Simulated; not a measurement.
Reactions of C₃H₁₀B₂ (`BB(C)CC`).

Computed with an electronic-structure code on PBE0-D4/def2-TZVP structures; ΔE is electronic, products minus reactants. CBS: MP2 limit from def2 TZ/QZ plus the TZ coupled-cluster correction, frozen cores. This one scheme is used for every species. DFT in def2-TZVPP. B3LYP here is the variant with VWN-RPA as its local correlation; programs differ in this. Triplets are unrestricted, without spin–orbit coupling. def2 core potentials past Kr. For In outer-core shells are correlated without core-valence functions, which leaves a few kJ/mol of doubt a bond. Each species was taken in one conformer, which may not be the lowest.

```json
{"reaction": "`BB(C)CC` + H₂ → `BB(C)C` + CH₄", "CCSD(T)/CBS(def2) (kJ/mol)": "?"}
{"reaction": "`BB(C)CC` + `BNCO` → `BNCOC` + `BB(C)C`", "CCSD(T)/CBS(def2) (kJ/mol)": "41"}
{"reaction": "`BB(C)CC` + H₂O → `BB(C)O` + ethane", "CCSD(T)/CBS(def2) (kJ/mol)": "-124"}
{"reaction": "`BB(C)CC` + HCl → `BB(C)Cl` + ethane", "CCSD(T)/CBS(def2) (kJ/mol)": "-101"}
{"reaction": "`BB(C)CC` + CH₃OH → `BB(C)OC` + ethane", "CCSD(T)/CBS(def2) (kJ/mol)": "?"}
{"reaction": "`BB(C)CC` + `C[N](C)[In]([OH])[O][SiH3]` → `C[O][In]([O][SiH3])[N](C)C` + `BBCC`", "CCSD(T)/CBS(def2) (kJ/mol)": "108"}
{"reaction": "`BB(C)CC` + SiH₄ → `CCB(C)[SiH3]` + BH₃", "CCSD(T)/CBS(def2) (kJ/mol)": "14"}
{"reaction": "`BB(C)CC` → `BBCC` + `[CH2]` (triplet)", "CCSD(T)/CBS(def2) (kJ/mol)": "?"}
{"reaction": "`BB(C)CC` → `BCC(B)C`", "CCSD(T)/CBS(def2) (kJ/mol)": "21"}
{"reaction": "`BB(C)CC` + H–F → `CCB(C)F` + BH₃", "CCSD(T)/CBS(def2) (kJ/mol)": "-159"}
```

(1) Fill in the missing values. (Best estimate.)

Largest T1 diagnostic: 0.015, for `C[O][In]([O][SiH3])[N](C)C`.

Answers

(1) Computed: `BB(C)CC` + H₂ → `BB(C)C` + CH₄: -76.3 kJ/mol; `BB(C)CC` + CH₃OH → `BB(C)OC` + ethane: -134.4 kJ/mol; `BB(C)CC` → `BBCC` + `[CH2]` (triplet): +480.6 kJ/mol.

Wall-clock times of runs on species here (2 to 20 atoms): PBE0-D4/def2-TZVPP single point (23 runs), 0.05 to 4.7 s each on 2 to 4 threads, plus one NVIDIA H100 GPU for 2 of the runs; CCSD(T)/def2-TZVPP single point (23 runs), 0.1 s to 16 min each on 2 to 4 threads, plus one NVIDIA H100 GPU for 2 of the runs. They ran on various AMD EPYC, Arm Neoverse and Intel Xeon processors (where recorded). Some hosts and some GPUs were shared with other jobs. The program was a development build.
